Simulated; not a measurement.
Results of a calculation; reference values are marked as such.
Species: Og I. Configuration: [Rn] 5f14 6d10 7s2 7p6 (a chosen configuration; the ground configuration is not known). Code: a radial shooting solver on a logarithmic mesh with Libxc functionals. Model: scalar-relativistic Kohn-Sham, LDA (Slater exchange, Perdew-Wang correlation), spin-unpolarised, spherical densities, finite nucleus; Fermi nuclear charge, rms radius 6.14 fm (estimated from 0.836 A^(1/3) + 0.57 fm).

Local quantities along the radius. ELF = 1/(1 + alpha^2) is the electron localisation function; alpha = (tau - tau_W)/tau_unif compares the Pauli kinetic energy density with that of the uniform gas; r v_xc is r times the local exchange-correlation potential (hartree bohr); -r V(r) is the screened charge that the Kohn-Sham potential presents (atomic units); s = |grad rho|/(2 (3 pi^2)^(1/3) rho^(4/3)) is the reduced gradient. tau is taken from the large components.

r (bohr),ELF,alpha,r v_xc,-r V(r),s
0.001096,1.000,0.01901,-0.2047,116.9,0.9381
0.001509,0.999,0.02769,-0.2465,116.5,0.8541
0.002062,0.998,0.04267,-0.2915,115.9,0.8025
0.002839,0.995,0.07246,-0.3399,115.1,0.7801
0.003879,0.982,0.1347,-0.3861,114.2,0.7866
0.005299,0.927,0.2801,-0.4268,112.9,0.8129
0.007298,0.712,0.6360,-0.4608,111.2,0.8198
0.00997,0.401,1.223,-0.4952,109.0,0.7004
0.01373,0.356,1.346,-0.5605,106.3,0.4246
0.01876,0.590,0.8329,-0.6707,102.8,0.2891
0.02583,0.757,0.5659,-0.7933,98.41,0.3560
0.03529,0.645,0.7417,-0.8650,93.17,0.4726
0.04821,0.359,1.335,-0.9088,86.88,0.3905
0.06639,0.524,0.9540,-1.057,79.31,0.1907
0.0907,0.687,0.6746,-1.211,70.88,0.3188
0.1249,0.389,1.252,-1.227,61.41,0.3775
0.1706,0.527,0.9481,-1.375,51.67,0.1626
0.235,0.673,0.6964,-1.494,41.72,0.3793
0.321,0.305,1.508,-1.353,32.65,0.4194
0.4386,0.600,0.8172,-1.484,24.28,0.2130
0.604,0.547,0.9102,-1.502,16.81,0.4277
0.8251,0.452,1.100,-1.392,11.17,0.4326
1.136,0.556,0.8931,-1.327,6.979,0.5037
1.552,0.456,1.092,-1.200,4.181,0.6283
2.138,0.527,0.9468,-1.090,2.386,0.6831
2.921,0.649,0.7359,-0.9724,1.393,0.9565
3.99,0.506,0.9889,-0.7672,0.8521,1.756
5.495,0.123,2.671,-0.4881,0.4963,4.202
7.507,0.005,14.14,-0.2357,0.2360,13.21

On this mesh the ELF has minima near r = 0.012, 0.048, 0.15, 0.32, 0.71, 1.6 bohr, which separate the shells, and maxima near 0.026 (0.76), 0.091 (0.69), 0.20 (0.68), 0.51 (0.64), 1.1 (0.56), 2.9 (0.65).

Run time: the run behind this needed 0.24 s of wall time on one thread of Arm Neoverse N1. The host was shared, so the time is rough.
